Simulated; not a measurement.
Consider the ligand exchange at the Si–O bond: `FCO[SiH3]` + `OC(S)S` → `OC(S)S[SiH3]` + `OCF`.

Isolated molecules relaxed with PBE0-D4/def2-TZVP; ΔE leaves out vibrations. CCSD(T)/CBS adds triple-zeta CCSD(T) − MP2 to the extrapolated MP2 energy (def2 sets, frozen cores). Functionals use def2-TZVPP. B3LYP here is the variant with VWN-RPA as its local correlation; programs differ in this. One conformer a species, not always the lowest.

| level | ΔE (kJ/mol) | difference from CCSD(T)/CBS |
| --- | --- | --- |
| PBE-D4 | 8.4 | -12.9 |
| r2SCAN-D4 | 18.5 | -2.8 |
| ωB97X-V | 23.2 | 1.9 |
| ωB97M-V | 22.8 | 1.5 |
| PBE | 11.5 | -9.8 |
| r2SCAN | 19.4 | -1.9 |
| PBE0 | 14.3 | -7.0 |
| B3LYP | 28.3 | 7.0 |
| MP2/def2-TZVPP | 21.0 | -0.3 |
| SCS-MP2/def2-TZVPP | 26.9 | 5.6 |
| HF/def2-QZVPP | 41.8 | 20.5 |
| MP2/def2-QZVPP | 20.3 | -1.0 |
| SCS-MP2/def2-QZVPP | 26.0 | 4.7 |
| HF/CBS(def2) | 42.1 | 20.8 |
| MP2/CBS(def2) | 18.7 | -2.6 |
| CCSD/CBS(def2) | 24.7 | 3.4 |
| CCSD(T)/CBS | 21.3 | 0 |

Largest T1 diagnostic among the species: 0.012.

In def2-TZVPP, CCSD(T) changes the Hartree–Fock value by −16.4 kJ/mol (the triples alone add −3.4 kJ/mol) and MP2 changes it by −19.1 kJ/mol. The D4 term adds −4.9 kJ/mol with B3LYP and −2.9 kJ/mol with PBE0; it sums over pairs of atoms, weighted by their polarisabilities, and B3LYP, whose exchange is more repulsive, gets the larger term.

CCSD(T)/CBS has its own doubt, a few kJ/mol and more with outer-core shells, so smaller differences from it don't rank the levels.

Wall-clock times of runs on species here (6 to 11 atoms): PBE-D4/def2-TZVPP single point (4 runs), 0.85 to 2.9 s each on 2 to 4 threads; wB97X-V/def2-TZVPP single point (4 runs), 2.6 to 8.5 s each on 2 to 4 threads; MP2/def2-QZVPP single point (4 runs), 4.3 to 22 s each on 2 to 4 threads; PBE0-D4/def2-TZVP vibrational analysis (3 runs), 24 s to 2 min each on 2 threads. They ran on Arm Neoverse V1 or Arm Neoverse V2 (where recorded). Some hosts were shared with other jobs. The program was a development build.
